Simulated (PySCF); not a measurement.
Isomers of CH11NSi3, one GFN2-xTB conformer each. Single-point energies are computed at PBE0/pcSseg-1 (PySCF, gas phase, no added dispersion term), electronic only.

**Question.** Rank them by PBE0/pcSseg-1 energy, lowest first (kJ/mol).
A. `[CH3:1][SiH2:2][SiH2:3][SiH2:4][NH2:5]` with C1–Si2–Si3–Si4 -154°, Si2–Si3–Si4–N5 43°, Si3–Si4–N5–H -171° and 52°
B. `[SiH3:1][NH:2][CH2:3][SiH2:4][SiH3:5]` with Si1–N2–C3–Si4 -148°, N2–C3–Si4–Si5 54°
C. `[CH3:1][Si@@H:2]([SiH3:3])[SiH2:4][NH2:5]` with C1–Si2–Si4–N5 57°, Si2–Si4–N5–H -176° and 46°
D. `[CH3:1][SiH2:2][Si@@H:3]([NH2:4])[SiH3:5]` with C1–Si2–Si3–N4 -65°, Si2–Si3–N4–H -48° and 174°
E. `[CH3:1][N:2]([SiH3:3])[SiH2:4][SiH3:5]` with C1–N2–Si4–Si5 72°
F. `[SiH3:1][CH2:2][N:3]([SiH3:4])[SiH3:5]` with Si1–C2–N3–Si4 84°

**Answer.** C (0.0), A (1.1), D (4.5), E (44.1), F (66.4), B (93.3).

Neighbours about 10 kJ/mol apart or less (C[Si@@H]([SiH3])[SiH2]N and C[SiH2][SiH2][SiH2]N; C[SiH2][SiH2][SiH2]N and C[SiH2][Si@@H](N)[SiH3]) can change places with a better method, another conformer or zero-point energy. GFN2-xTB itself gives, in the same order: 167.3, 165.0, 164.6, 29.0, 0.0, 116.4. GFN2-xTB puts [SiH3]CN([SiH3])[SiH3] lowest instead; measured from each level's own lowest isomer, the values differ by up to 167.3 kJ/mol (C[Si@@H]([SiH3])[SiH2]N: 167.3 against 0.0).

**Question.** Which frontier levels, dipoles and rotational constants go with these structures?

**Answer.** 
```json
{"SMILES": "C[Si@@H]([SiH3])[SiH2]N", "HOMO (eV, PBE0/pcSseg-1)": "-7.27", "LUMO (eV)": "-0.25", "dipole (D)": "1.51", "A, B, C (MHz)": "3647, 1185, 968.3"}
{"SMILES": "C[SiH2][SiH2][SiH2]N", "HOMO (eV, PBE0/pcSseg-1)": "-7.25", "LUMO (eV)": "-0.25", "dipole (D)": "1.29", "A, B, C (MHz)": "4689, 985.1, 890.0"}
{"SMILES": "C[SiH2][Si@@H](N)[SiH3]", "HOMO (eV, PBE0/pcSseg-1)": "-7.21", "LUMO (eV)": "-0.57", "dipole (D)": "1.34", "A, B, C (MHz)": "2917, 1315, 1126"}
{"SMILES": "CN([SiH3])[SiH2][SiH3]", "HOMO (eV, PBE0/pcSseg-1)": "-6.76", "LUMO (eV)": "-0.30", "dipole (D)": "0.65", "A, B, C (MHz)": "3650, 1241, 1170"}
{"SMILES": "[SiH3]CN([SiH3])[SiH3]", "HOMO (eV, PBE0/pcSseg-1)": "-6.66", "LUMO (eV)": "0.04", "dipole (D)": "0.43", "A, B, C (MHz)": "2659, 1680, 1169"}
{"SMILES": "[SiH3]NC[SiH2][SiH3]", "HOMO (eV, PBE0/pcSseg-1)": "-6.67", "LUMO (eV)": "0.01", "dipole (D)": "0.94", "A, B, C (MHz)": "3706, 1079, 887.3"}
```

Time and hardware: 6 timed runs behind this (PBE0/pcSseg-1 NMR shielding; inputs of 16 atoms) took 17 to 47 s of wall time each (median 27 s), on one thread of Arm Neoverse N1 or Arm Neoverse V2. The hosts were shared with other jobs, which can slow a run.
